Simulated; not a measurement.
Vertical ionisation from total energies

System: H4GeO4 (SMILES [OH][Ge]([OH])([OH])[OH]), singlet, at a GFN2-xTB geometry. Level: B3LYP/STO-3G run with an electronic-structure code. Sums are taken with unrounded values, so a last digit can differ.

Total energies at one geometry, open shells unrestricted:

| state | E (Eh) |
|---|---|
| charge +0, multiplicity 1 | -2352.11748 |
| charge +1, multiplicity 2 | -2351.88094 |
| charge +0, multiplicity 3 | -2351.87062 |

Q: Work out the vertical ionisation energy, the singlet-triplet gap.

A: IP = E(+1) - E(0) = 0.23655 Eh × 27.2114 eV/Eh = 6.44 eV. The triplet lies 0.24687 Eh = 6.72 eV above the singlet. All are values of this method in this basis, for the states on which the SCF converged; none is measured.
